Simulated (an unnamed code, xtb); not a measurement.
**C3H8GeN2Si: which of two isomers lies lower**

Structure a: `C[C@@H]1[SiH2][NH][Ge@@H]1[C]#N`, a singlet. Structure b: `N#C[C@H]1C[SiH2][NH][GeH2]1`, a singlet. Both are isolated molecules in the gas phase, relaxed with B3LYP-D3(BJ)/def2-SVP; each stands in its lowest conformer found.

a (Å):

```yaml
atoms:
  - { symbol: C, position_ang: [-1.5917, -2.1785, -0.6640] }
  - { symbol: C, position_ang: [-0.5780, -1.0607, -0.9242] }
  - { symbol: C, position_ang: [-3.0584, 0.9009, -0.1868] }
  - { symbol: Ge, position_ang: [-1.2518, 0.8096, -0.9140] }
  - { symbol: N, position_ang: [0.0283, 1.1143, 0.3796] }
  - { symbol: N, position_ang: [-4.1300, 0.9005, 0.2613] }
  - { symbol: Si, position_ang: [0.6107, -0.5355, 0.4898] }
  - { symbol: H, position_ang: [-1.0856, -3.1496, -0.5361] }
  - { symbol: H, position_ang: [-2.3065, -2.2882, -1.4954] }
  - { symbol: H, position_ang: [-2.1796, -1.9925, 0.2486] }
  - { symbol: H, position_ang: [-0.0242, -1.2409, -1.8606] }
  - { symbol: H, position_ang: [0.3266, -1.2361, 1.7790] }
  - { symbol: H, position_ang: [2.0660, -0.7021, 0.1925] }
  - { symbol: H, position_ang: [0.2437, 1.9559, 0.9019] }
  - { symbol: H, position_ang: [-1.2294, 1.7398, -2.1393] }
```

b (Å):

```tsv
atom	x (Å)	y (Å)	z (Å)
C	-2.9544	-0.9922	1.0358
C	-1.7124	-1.6388	0.6465
C	-1.2189	-1.2502	-0.7736
Ge	-0.2140	-1.2528	1.9242
N	-3.9263	-0.4456	1.3574
N	1.1323	-1.5310	0.6888
Si	0.6126	-1.7328	-0.9617
H	-1.8619	-2.7301	0.7060
H	-1.8610	-1.7003	-1.5477
H	-1.2916	-0.1569	-0.8992
H	1.3169	-0.8326	-1.9226
H	0.7645	-3.1318	-1.4711
H	2.1003	-1.6018	0.9857
H	-0.2647	0.1958	2.4526
H	-0.1632	-2.2612	3.0903
```

Quicker runs give these differences E(b) − E(a): GFN2-xTB −21.7 kcal/mol; HF/STO-3G −6.9 kcal/mol (at GFN2-xTB geometries); r2SCAN-D4/def2-SVP −6.6 kcal/mol (at GFN2-xTB geometries).

Task: Estimate E(b) − E(a) at the level CCSD(T)/def2-SVP + ΔMP2/def2-TZVPP.

Result: Calculated at CCSD(T)/def2-SVP + ΔMP2/def2-TZVPP: E(b) − E(a) = −2.0 kcal/mol, so structure b lies lower.

Level by level:

```
                             level               geometry  E(b) − E(a) (kcal/mol)  departure from the last row (kcal/mol)  job, with rough time for the two
                          GFN2-xTB               GFN2-xTB                     −21.7                                   −19.7                      optimisation
                         HF/STO-3G               GFN2-xTB                      −6.9                                    −4.9              single point, 0.62 s
                r2SCAN-D4/def2-SVP               GFN2-xTB                      −6.6                                    −4.6                 single point, 5 s
             B3LYP-D3(BJ)/def2-SVP  B3LYP-D3(BJ)/def2-SVP                      −5.8                                    −3.8                optimisation, 60 s
                       HF/def2-SVP  B3LYP-D3(BJ)/def2-SVP                      −5.6                                    −3.6           part of the CCSD(T) run
                      MP2/def2-SVP  B3LYP-D3(BJ)/def2-SVP                      −4.2                                    −2.2           part of the CCSD(T) run
                  CCSD(T)/def2-SVP  B3LYP-D3(BJ)/def2-SVP                      −4.4                                    −2.4                      single point
CCSD(T)/def2-SVP + ΔMP2/def2-TZVPP  B3LYP-D3(BJ)/def2-SVP                      −2.0                                                       single point, 2 min
```

As drawn, b has 1 C–C, 1 Ge–H in place of 1 C–Ge, 1 C–H. Structure a has a 4-membered ring, b a 5-membered ring.

None of the levels shown reverses the order. The largest departure from CCSD(T)/def2-SVP + ΔMP2/def2-TZVPP is that of GFN2-xTB, 19.7 kcal/mol. The last row adds to CCSD(T) the change of the MP2 difference between the two basis sets, here +2.4 kcal/mol.

With thermal terms from frequencies at re-optimised GFN2-xTB minima (ideal gas, soft modes damped towards free rotors, one conformer each, 298.15 K, 1 atm): on the last row, ΔE + ΔZPE = −3.1, ΔH = −3.6, ΔG = −2.7 kcal/mol.

The correlated steps freeze 19 core orbitals; the filled d shell of Ge is correlated, in a basis made for valence electrons. Programs: unnamed code, xtb 6.7.1; the last row on 4 threads of Arm Neoverse V1 on a shared host.
